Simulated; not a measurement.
Initial-state core-level shifts of the radon ion Rn+ when its valence configuration changes from [Hg] 6p5. Method: Dirac Kohn-Sham, BLYP, spin-unpolarised, spherical densities, point nucleus; open shells fill j = l - 1/2 first; computed with a radial shooting solver on a logarithmic mesh with Libxc functionals. Shifts are changes of the shell-averaged eigenvalues in eV (positive: less bound).

| valence | 3d | 4s | 4d | 5p |
|---|---|---|---|---|
| [Xe] 4f14 5d9.5 6s2 6p5.5 | -3.707 | -3.589 | -3.573 | -3.026 |
| [Xe] 4f14 5d10 6s1 6p6 | -2.009 | -2.009 | -2.003 | -1.926 |
| [Xe] 4f13 5d10 6s2 6p6 | -27.980 | -24.108 | -22.547 | -10.065 |
| [Xe] 4f14 5d10 6s1.5 6p5.5 | -1.012 | -1.012 | -1.009 | -0.971 |
| [Xe] 4f14 5d9 6s2 6p6 | -7.434 | -7.189 | -7.155 | -6.035 |

Run times: 6 timed runs behind this took 0.16 to 0.19 s of wall time each (median 0.17 s), on one thread (processor not recorded).
